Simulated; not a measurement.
Results of a calculation; reference values are marked as such.
Ar, 18 electrons, occupied as [Ar]. Level of theory: scalar-relativistic Kohn-Sham, exchange-only LDA, spin-polarised, spherical densities, finite nucleus; Fermi nuclear charge, rms radius 3.4274 fm (a radial shooting solver on a logarithmic mesh with Libxc functionals).

Unscreened Slater integrals over Kohn-Sham orbitals (eV). They are taken over the spin-up orbitals.

\begin{tabular}{lr}
integral & value \\ \hline
F0(3p,3p) & 14.755 \\
F2(3p,3p) & 7.2131 \\
F0(3p,3s) & 15.948 \\
G1(3p,3s) & 10.337 \\
F0(3p,2p) & 20.537 \\
F2(3p,2p) & 3.3688 \\
G0(3p,2p) & 1.3166 \\
G2(3p,2p) & 1.3252 \\
F0(3p,2s) & 20.283 \\
G1(3p,2s) & 1.0050 \\
F0(3s,3s) & 17.429 \\
F0(3s,2p) & 23.395 \\
G1(3s,2p) & 1.7324 \\
F0(3s,2s) & 23.155 \\
G0(3s,2s) & 1.3884 \\
F0(2p,2p) & 66.054 \\
F2(2p,2p) & 30.693 \\
F0(2p,2s) & 61.975 \\
G1(2p,2s) & 36.454 \\
F0(2s,2s) & 59.287 \\
\end{tabular}

The calculation behind this took 0.08 s on one thread (processor not recorded).
